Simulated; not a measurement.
Cu(NH3)(CN) (CH3CuN2), 7 atoms. Hardware: 4 threads of Arm Neoverse V2 on a shared host.

Correlated methods freeze 12 core orbitals.

(1) How many basis functions does each of these runs have, and roughly what does it cost? revPBE-D4/def2-TZVP, charge 0 singlet, energy, from earlier orbitals; CCSD(T)/def2-TZVPP, charge 0 singlet, energy, from earlier orbitals; r2SCAN-D4/def2-TZVP, charge 0 singlet, energy, from earlier orbitals; LC-ωPBE (ω = 0.20 bohr⁻¹)/def2-TZVP, charge 0 singlet, energy, from earlier orbitals; LC-ωPBE (ω = 0.15 bohr⁻¹)/def2-TZVP, charge 1 doublet at the geometry of the charge 0 singlet, energy, from earlier orbitals; PBE0-D4/def2-TZVP, charge 0 singlet, energy, from earlier orbitals; LC-ωPBE (ω = 0.20 bohr⁻¹)/def2-TZVP, charge 1 doublet at the geometry of the charge 0 singlet, energy, from earlier orbitals; LC-ωPBE (ω = 0.10 bohr⁻¹)/def2-TZVP, charge 0 singlet, energy, from earlier orbitals; CAM-B3LYP-D4/def2-TZVP, charge 0 singlet, energy, from earlier orbitals; RPA@PBE/def2-TZVP, charge 0 singlet, energy, from earlier orbitals; r2SCAN-D4/def2-TZVPD, charge 0 singlet, energy, from earlier orbitals; ωB97M-V/def2-TZVP, charge 0 singlet, energy, from earlier orbitals.

Results:

(1) Other jobs shared the machine, so times can vary by a factor of up to 3. A dash marks memory too small to be measured apart from the calling script's.

```
                                                                                                                         run  functions  fitting or Cholesky vectors  wall time  peak host memory (GiB)
                                                        revPBE-D4/def2-TZVP, charge 0 singlet, energy, from earlier orbitals        156                         1075      1.1 s                       –
                                        LC-ωPBE (ω = 0.20 bohr⁻¹)/def2-TZVP, charge 0 singlet, energy, from earlier orbitals        156                         1075      1.3 s                       –
                                                          PBE0-D4/def2-TZVP, charge 0 singlet, energy, from earlier orbitals        156                         1164      1.4 s                       –
                                        LC-ωPBE (ω = 0.10 bohr⁻¹)/def2-TZVP, charge 0 singlet, energy, from earlier orbitals        156                         1075      1.6 s                       –
                                                     CAM-B3LYP-D4/def2-TZVP, charge 0 singlet, energy, from earlier orbitals        156                         1164      1.8 s                       –
                                                          RPA@PBE/def2-TZVP, charge 0 singlet, energy, from earlier orbitals        156                         1213      2.2 s                       –
                                                        r2SCAN-D4/def2-TZVP, charge 0 singlet, energy, from earlier orbitals        156                         1075      2.2 s                       –
                                                       r2SCAN-D4/def2-TZVPD, charge 0 singlet, energy, from earlier orbitals        186                         1154      2.9 s                       –
                                                          ωB97M-V/def2-TZVP, charge 0 singlet, energy, from earlier orbitals        156                         1153      4.7 s                       –
LC-ωPBE (ω = 0.15 bohr⁻¹)/def2-TZVP, charge 1 doublet at the geometry of the charge 0 singlet, energy, from earlier orbitals        156                         1075        6 s                       –
LC-ωPBE (ω = 0.20 bohr⁻¹)/def2-TZVP, charge 1 doublet at the geometry of the charge 0 singlet, energy, from earlier orbitals        156                         1075      6.5 s                       –
                                                         CCSD(T)/def2-TZVPP, charge 0 singlet, energy, from earlier orbitals        199                         1272       51 s                     2.4
```
